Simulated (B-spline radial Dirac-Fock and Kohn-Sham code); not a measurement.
# Magnetic form factor of the 6d shell of Sg

System: neutral seaborgium in the configuration [Rn] 5f14 6d5 7s1 (an excited configuration).

The computed values come from a radial B-spline solver: relativistic Hartree-Fock (Dirac-Fock) wave functions, averaged over the configuration. ⟨j_K⟩ is the integral of the 6d radial density with the spherical Bessel function j_K(4πsr), s = sin θ/λ.

```csv
s (Å⁻¹),⟨j0⟩,⟨j2⟩,⟨j4⟩
0,1.0000,0.0000,0.0000
0.05,0.8808,0.0461,0.0012
0.1,0.6129,0.1358,0.0128
0.15,0.3454,0.1980,0.0388
0.2,0.1524,0.2114,0.0687
0.25,0.0391,0.1889,0.0917
0.3,-0.0147,0.1495,0.1036
0.35,-0.0318,0.1071,0.1048
0.4,-0.0294,0.0694,0.0979
0.45,-0.0189,0.0397,0.0859
0.5,-0.0068,0.0186,0.0715
0.6,0.0108,-0.0025,0.0427
0.7,0.0164,-0.0058,0.0205
0.8,0.0141,-0.0018,0.0067
0.9,0.0088,0.0033,0.0001
1,0.0037,0.0068,-0.0018
1.1,0.0001,0.0081,-0.0010
1.2,-0.0016,0.0077,0.0009
1.4,-0.0012,0.0045,0.0041
1.6,0.0009,0.0012,0.0049
```

Radial moments of the shell: ⟨r²⟩ = 6.999, ⟨r⁴⟩ = 102.5, ⟨r⁶⟩ = 2888 in powers of bohr.
